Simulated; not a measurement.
Ionisation of the protactinium ion Pa+, [Rn] 5f2 7s2, to [Rn] 5f2 6d1 as the strength of local exchange is varied. All-electron calculation, scalar-relativistic Kohn-Sham, Slater X-alpha exchange (alpha = 2/3 is LDA exchange), no correlation, spin-polarised, spherical densities, point nucleus; open shells are filled with parallel spins first (spin-orbit coupling, left out, can overturn this in heavy ions). Program: a radial shooting solver on a logarithmic mesh with Libxc functionals.

alpha,E(Pa+) (hartree),exchange (hartree),IE (eV),-e of the level emptied (eV),<r> of it (bohr)
0.595,-27134.9383,-391.3593,11.879,8.428 (7s),3.888
0.667,-27182.7084,-439.4944,12.063,8.849 (7s),3.830
0.756,-27241.8745,-499.2245,12.283,9.389 (7s),3.760
0.901,-27338.5452,-597.0814,12.622,10.310 (7s),3.650
0.932,-27359.2571,-618.0899,12.692,10.513 (7s),3.627

NIST Atomic Spectra Database: 11.9 +/- 0.4 eV (semi-empirical). The Delta-SCF value meets it near alpha = 0.60. Open shells are spherical and high-spin; term and fine-structure splittings are not resolved. Spin-orbit splitting is averaged out at the scalar-relativistic level.

Run times: 10 timed runs behind this took 0.45 to 0.48 s of wall time each (median 0.47 s), on one thread (processor not recorded).
